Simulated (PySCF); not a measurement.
**AsSbSbSb tetrahedron: computed shieldings and shifts**

AsSbSbSb tetrahedron, AsSb3, point group C3v.

Geometry (Å), atoms numbered from 1 in this order:
```xyz
4

As    1.322    0.677    0.522
Sb   -1.186    1.175   -0.182
Sb    0.394   -0.743   -1.510
Sb   -0.446   -1.200    1.140
```

GIAO calculations in PySCF 2.14.0 with density-fitted response routines on the PBE0-D3(BJ)/def2-SVP structure: isolated species, scalar relativity only through the core potential, equivalent atoms averaged; basis pcSseg-1 (def2-TZVP on Sb).

(1) Give the isotropic shieldings (ppm) with B3LYP, PBE0.

(2) And the chemical shifts, against references computed in the same way?

(3) Which part of the shielding of As1 depends on the functional?

Answers

(1) 
```tsv
atoms	environment	B3LYP	PBE0
As1	arsenic bonded to 3 Sb	2212	2313
HOMO–LUMO gap (eV)	–	4.50	4.87
```

(2) 
```csv
atoms,"nucleus, reference",B3LYP,PBE0
As1,"$^{75}$As, AsH3",-349,-402
```

(3) Diamagnetic: B3LYP 2874, PBE0 2872 ppm; paramagnetic: B3LYP -661, PBE0 -560 ppm. The diamagnetic part, set mainly by inner electrons, hardly moves; the paramagnetic part goes with low-lying magnetically allowed excitations and carries the spread.

Sb is described by an effective core potential, so it has no shielding of its own here; spin–orbit effects on the atoms bonded to it, which can be large, are absent, and the values of these neighbours are rough. Relativistic effects, spin–orbit coupling among them, are left out; they matter for As and for the light atoms bonded to it.

Wall-clock times with 4 atoms in the input: B3LYP/pcSseg-1 Sb:def2-TZVP NMR shielding, 30 s; PBE0/pcSseg-1 Sb:def2-TZVP NMR shielding, 42 s. They ran on one thread of Arm Neoverse V1. Each time covers all that its run computed. The hosts were shared with other jobs.
